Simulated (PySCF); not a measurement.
**Predicted spectroscopic data**

Computational details: GFN2-xTB geometry, J couplings at B3LYP/pcJ-1 (spin–dipole term left out of most H,H and C,H couplings), NMR shieldings at PBE0/pcSseg-1/GIAO, in PySCF 2.14.0 with density-fitted response routines (in vacuum, rapidly exchanging positions averaged, one computed conformer, non-relativistic).

References, each an isolated molecule treated in the same way: 1H, 13C vs TMS. Multiplet labels drop J under 1 Hz and among equivalent protons, and merge close values. Unscaled 3J(H,H) run several per cent high. Where no couplings were computed, multiplicities follow the n + 1 count of equivalent neighbours, and m marks all less simple cases (inequivalent or close neighbours, rings, F or P nearby). One-bond C–F couplings are unscaled and too large by tens of Hz. Acid and N–H amide carbonyl carbons lie up to 10 ppm further downfield in solution (hydrogen bonding). Shifts are as computed. Against solution values, carbons near 30 ppm lie about +3 ppm off and those near 130 ppm about +5 ppm. Of 1211 compounds with measured shifts, 218 miss one by over three times the rms of a fit or turn the order of signals round; such compounds aren't used in these exercises. OH and NH positions are gas-phase values without hydrogen bonding to other molecules.

Compound 1 (C₅H₇NO₂Si). 1H NMR (600 MHz, computed): δ 6.86 (br s, 1H), 5.28 (m, 1H), 3.24 (m, 1H), 2.30 (m, 2H), 1.82 (m, 2H). 13C{1H} NMR (computed): δ 182.9, 129.3, 20.6, 20.1. Structure: `C([Si@H]1C[C@H](C#N)C1)(=O)O`.

Compound 2 (C₄H₃F₅). 1H NMR (600 MHz, computed): δ 6.41 (m, 1H), 6.35 (m, 1H), 6.21 (m, 1H). 13C{1H} NMR (computed): δ 136.9 (CH, t, J = 22.4 Hz), 134.7 (CH2, t, J = 7.4 Hz), 128.9 (C, qt, J = 357.8, 38.5 Hz), 120.8 (C, tq, J = 313.4, 36.8 Hz). Structure: SMILES C=CC(F)(F)C(F)(F)F.

Compound 3 (C₅H₇NO₂Si). 1H NMR (600 MHz, computed): δ 8.04 (s, 1H), 6.16 (m, 1H), 6.02 (m, 1H), 5.13 (t, 2H), 2.32 (t, 2H). 13C{1H} NMR (computed): δ 165.0, 138.5, 123.9, 123.6, 25.9. Structure: `C(=C)(C#N)C[SiH2]OC=O`.

Wall-clock times: PBE0/pcSseg-1 NMR shielding (3 runs, 12 to 16 atoms), 16 to 42 s each; B3LYP/pcJ-1 indirect spin-spin coupling (12 atoms), 2.1 min. They ran on one thread of Arm Neoverse V1 or Intel Xeon Platinum 8488C (where recorded). Each time covers all that its run computed. Some hosts were shared with other jobs.
